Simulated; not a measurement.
All-electron atom: Cm23+ in [Xe] 4f14 5d5 (the NIST ground configuration).

Method: non-relativistic Kohn-Sham, LB94 model potential, spin-polarised, spherical densities, point nucleus; open shells are filled with parallel spins first (spin-orbit coupling, left out, can overturn this in heavy ions); relativity is left out, which matters for an element this heavy; computed with a radial shooting solver on a logarithmic mesh with Libxc functionals.

Energy parts (hartree):
kinetic: 28242.4306
electron-nucleus: -65465.6484
Hartree: 9462.6036
(The LB94 potential has no energy functional, so no total or exchange-correlation energy is given.)

Orbitals (lengths in bohr, moments of r in powers of bohr; <r^-3> diverges for s and p1/2; r(max) is where P^2 peaks):
| orbital | occ. | eigenvalue (hartree) | <r^-3> | r(max) | <1/r> |
|---|---|---|---|---|---|
| 1s up | 1 | -4062.754 | - | 0.01046 | 95.48 |
| 1s down | 1 | -4062.757 | - | 0.01046 | 95.48 |
| 2s up | 1 | -728.5286 | - | 0.05648 | 22.69 |
| 2s down | 1 | -728.4976 | - | 0.05648 | 22.69 |
| 2p up | 3 | -706.8693 | 32270 | 0.04367 | 22.75 |
| 2p down | 3 | -706.8526 | 32270 | 0.04367 | 22.75 |
| 3s up | 1 | -201.6667 | - | 0.1522 | 8.975 |
| 3s down | 1 | -201.6561 | - | 0.1522 | 8.975 |
| 3p up | 3 | -190.9069 | 7386 | 0.1424 | 8.949 |
| 3p down | 3 | -190.8895 | 7384 | 0.1424 | 8.948 |
| 3d up | 5 | -170.7486 | 1352 | 0.1107 | 8.907 |
| 3d down | 5 | -170.7111 | 1352 | 0.1107 | 8.906 |
| 4s up | 1 | -66.83448 | - | 0.3298 | 4.106 |
| 4s down | 1 | -66.81442 | - | 0.3300 | 4.101 |
| 4p up | 3 | -61.76377 | 1955 | 0.3259 | 4.038 |
| 4p down | 3 | -61.74197 | 1949 | 0.3261 | 4.033 |
| 4d up | 5 | -52.28346 | 332.5 | 0.3125 | 3.904 |
| 4d down | 5 | -52.25941 | 331.7 | 0.3127 | 3.899 |
| 4f up | 7 | -39.11560 | 88.84 | 0.2612 | 3.699 |
| 4f down | 7 | -39.09644 | 88.71 | 0.2612 | 3.697 |
| 5s up | 1 | -28.89567 | - | 0.6545 | 2.043 |
| 5s down | 1 | -28.81172 | - | 0.6524 | 2.055 |
| 5p up | 3 | -26.76457 | 564.2 | 0.6681 | 1.975 |
| 5p down | 3 | -26.67202 | 574.0 | 0.6657 | 1.988 |
| 5d up | 5 | -22.92318 | 88.69 | 0.6968 | 1.838 |
| 5d down | 0 | -22.81775 | 90.45 | 0.6939 | 1.851 |

The highest occupied level is 5d up at -623.77 eV. The spin density at the nucleus is -5.184 e/bohr^3 (1s 0.316, 2s -3.015, 3s 1.268, 4s 5.891, 5s -9.645). The electron density at the nucleus is 6.397e+05 e/bohr^3. Summed over all electrons, <r^2> = 11.54 bohr^2, which gives a Langevin (diamagnetic) susceptibility term of -9.14 x 10^-6 cm^3/mol. The density falls to 0.001 e/bohr^3 at r = 1.67 bohr.

Run time: the calculation behind this took 0.28 s (wall time) on one thread (processor not recorded).
